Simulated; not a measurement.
All-electron atom: the technetium ion Tc4+ in [Kr] 4d3 (the NIST ground configuration). All-electron calculation, Dirac Kohn-Sham, PBEsol, spin-unpolarised, spherical densities, point nucleus; open shells are shared between the two j in proportion to 2j + 1. Program: a radial shooting solver on a logarithmic mesh with Libxc functionals.

Unscreened Slater integrals over Kohn-Sham orbitals (cm^-1). Large and small components are both included. Empty in this configuration: 5s1/2.

| integral | value |
|---|---|
| F0(4d5/2,4d5/2) | 137360 |
| F2(4d5/2,4d5/2) | 70133 |
| F4(4d5/2,4d5/2) | 46340 |
| F0(4d5/2,4d3/2) | 137840 |
| F2(4d5/2,4d3/2) | 70364 |
| G2(4d5/2,4d3/2) | 70337 |
| G4(4d5/2,4d3/2) | 46474 |
| F0(4d5/2,4p3/2) | 151540 |
| F2(4d5/2,4p3/2) | 76035 |
| G1(4d5/2,4p3/2) | 95581 |
| G3(4d5/2,4p3/2) | 58790 |
| F0(4d5/2,4p1/2) | 152840 |
| G3(4d5/2,4p1/2) | 58276 |
| F0(4d5/2,5s1/2) | 95510 |
| G2(4d5/2,5s1/2) | 17713 |
| F0(4d3/2,4d3/2) | 138340 |
| F2(4d3/2,4d3/2) | 70605 |
| F0(4d3/2,4p3/2) | 152220 |
| F2(4d3/2,4p3/2) | 76538 |
| G1(4d3/2,4p3/2) | 96395 |
| G3(4d3/2,4p3/2) | 59303 |
| F0(4d3/2,4p1/2) | 153540 |
| G1(4d3/2,4p1/2) | 95774 |
| F0(4d3/2,5s1/2) | 95646 |
| G2(4d3/2,5s1/2) | 17410 |
| F0(4p3/2,4p3/2) | 171630 |
| F2(4p3/2,4p3/2) | 90558 |
| F0(4p3/2,4p1/2) | 173600 |
| G2(4p3/2,4p1/2) | 91398 |
| F0(4p3/2,5s1/2) | 99330 |
| G1(4p3/2,5s1/2) | 8747.9 |
| F0(4p1/2,4p1/2) | 175680 |
| F0(4p1/2,5s1/2) | 99674 |
| G1(4p1/2,5s1/2) | 8460.9 |
| F0(5s1/2,5s1/2) | 80889 |

The run behind this took 0.2 s of wall time on one thread of Intel Xeon Platinum 8259CL. The host was shared, so the time is rough.
